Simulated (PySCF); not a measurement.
PySCF was given this input for the 3-chloropropyl anion, unrelaxed, with one C–H bond on the middle carbon (C1–H5) stretched by a factor of 1.3:
```python
from pyscf import gto, scf

mol = gto.Mole()
mol.atom = '''
    C     0.04979000   -0.68414400    0.00000000
    C     1.52274800   -0.28696800    0.00000000
    C    -0.84283900    0.54112100    0.00000000
    H    -0.17910800   -1.29391700    0.87920100
    H    -0.24777740   -1.47684890   -1.14296130
    Cl   -2.57564900    0.09794300    0.00000000
    H     1.77204300    0.30590400   -0.88473000
    H     1.77204300    0.30590400    0.88473000
    H    -0.66995800    1.15403600    0.88646000
    H    -0.66995800    1.15403600   -0.88646000
'''
mol.basis = '3-21g'
mol.charge = -1
mol.verbose = 4
mol.build()

mf = scf.RHF(mol)
mf.kernel()
```

Give the total energy at the level HF/3-21G (PySCF).

-573.5877 Eh

Estimate the nuclear repulsion energy that HF/3-21G returns for this input.

149.2730 Eh

Give the HOMO-LUMO gap at the level HF/3-21G.

10.71 eV. 3-21G has no diffuse functions, so the anion's empty levels lie far too high and this gap is much wider than in a basis that has them.

What is the computed Mulliken (on the basis functions themselves) charges in atom order (HF/3-21G)?

C1 -0.30, C2 -0.61, C3 -0.55, H4 0.16, H5 -0.01, Cl6 -0.18, H7 0.02, H8 0.01, H9 0.23, H10 0.23
